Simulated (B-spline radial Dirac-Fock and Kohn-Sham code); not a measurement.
**X-ray scattering factor of Cd¹⁴⁺**

System: cadmium as Cd¹⁴⁺ in the configuration [Ar] 3d10 4s2 4p4.

These are calculated numbers from a radial atomic solver; the model is Dirac-Fock orbitals of the configuration average with a finite nucleus. f₀ is the Fourier transform of the spherical electron density, S the Waller-Hartree incoherent function, and s = sin θ/λ. The electron scattering factor follows from the Mott-Bethe formula f_e = 0.023934 Å⁻¹·(Z − f₀)/s².

| s (Å⁻¹) | f₀ | S | f_e (Å) |
| --- | --- | --- | --- |
| 0 | 34.000 | 0.000 | – |
| 0.08 | 33.665 | 0.351 | 53.608 |
| 0.09 | 33.578 | 0.442 | 42.616 |
| 0.11 | 33.373 | 0.652 | 28.932 |
| 0.13 | 33.132 | 0.898 | 21.057 |
| 0.15 | 32.855 | 1.176 | 16.111 |
| 0.18 | 32.378 | 1.645 | 11.540 |
| 0.22 | 31.640 | 2.350 | 8.090 |
| 0.26 | 30.804 | 3.117 | 6.088 |
| 0.31 | 29.656 | 4.125 | 4.569 |
| 0.37 | 28.182 | 5.351 | 3.465 |
| 0.43 | 26.667 | 6.548 | 2.761 |
| 0.52 | 24.437 | 8.239 | 2.086 |
| 0.61 | 22.362 | 9.785 | 1.649 |
| 0.73 | 19.921 | 11.635 | 1.261 |
| 0.86 | 17.671 | 13.409 | 0.981 |
| 1.03 | 15.181 | 15.453 | 0.740 |
| 1.22 | 12.803 | 17.467 | 0.566 |
| 1.45 | 10.403 | 19.609 | 0.428 |
| 1.72 | 8.289 | 21.753 | 0.321 |
| 2.04 | 6.689 | 23.821 | 0.238 |
| 2.43 | 5.609 | 25.764 | 0.172 |
| 2.88 | 4.856 | 27.435 | 0.124 |

f₀ starts at the number of electrons, 34, and has fallen to half at s ≈ 0.91 Å⁻¹. The sum of ⟨r²⟩ over the electrons is 7.175 bohr². For an ion f_e diverges as s goes to zero, because of the net charge.
